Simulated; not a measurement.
All-electron atom: Lu II in [Xe] 4f14 6s2 (the NIST ground configuration).

Method: Dirac Kohn-Sham, exchange-only B88, spin-unpolarised, spherical densities, finite nucleus; Fermi nuclear charge, rms radius 5.37 fm; computed with a radial shooting solver on a logarithmic mesh with Libxc functionals.

Energy parts (Ry):
total: -29152.2943
kinetic: 32494.1544
electron-nucleus: -72456.2935
Hartree: 11407.7621
exchange: -597.9173

Orbitals (lengths in bohr, moments of r in powers of bohr; r(90%) holds 90 % of the orbital's charge):
orbital  occ.  eigenvalue (Ry)      <r>       <r^4>  r(90%)
1s1/2       2        -4642.028  0.01932   7.075e-07  0.0351
2s1/2       2        -790.2055  0.08124   0.0001076   0.127
2p1/2       2        -754.4111  0.06740  0.00006531   0.112
2p3/2       4        -672.2510  0.07501  0.00009200   0.122
3s1/2       2        -179.4856   0.2122    0.004026   0.312
3p1/2       2        -163.6180   0.2020    0.003580   0.304
3p3/2       4        -146.0950   0.2162    0.004618   0.324
3d3/2       4        -119.1021   0.1898    0.003187   0.296
3d5/2       6        -115.2758   0.1942    0.003445   0.301
4s1/2       2        -36.16021   0.4779     0.09711   0.687
4p1/2       2        -29.69508   0.4850      0.1077   0.706
4p3/2       4        -25.70566   0.5177      0.1397   0.754
4d3/2       4        -15.06484   0.5410      0.1890   0.814
4d5/2       6        -14.33670   0.5525      0.2057   0.831
4f5/2       6         -1.32514   0.7147       1.366    1.23
4f7/2       8         -1.21316   0.7304       1.552    1.26
5s1/2       2         -5.04232    1.170       3.561    1.69
5p1/2       2         -3.25092    1.311       6.010    1.93
5p3/2       4         -2.74011    1.423       8.408    2.10
5d3/2       0         -0.62926    2.365       90.43    3.80
5d5/2       0         -0.59793    2.450       104.1    3.94
6s1/2       2         -0.75994    3.301       229.4    4.81
6p1/2       0         -0.46996    4.141       589.6    6.10
6p3/2       0         -0.42740    4.443       774.6    6.53

The highest occupied level is 6s1/2 at -10.339 eV. The electron density at the nucleus is 1.112e+06 e/bohr^3. The density falls to 0.001 e/bohr^3 at r = 4.65 bohr.

The calculation behind this took 0.22 s of wall time on one thread (processor not recorded).
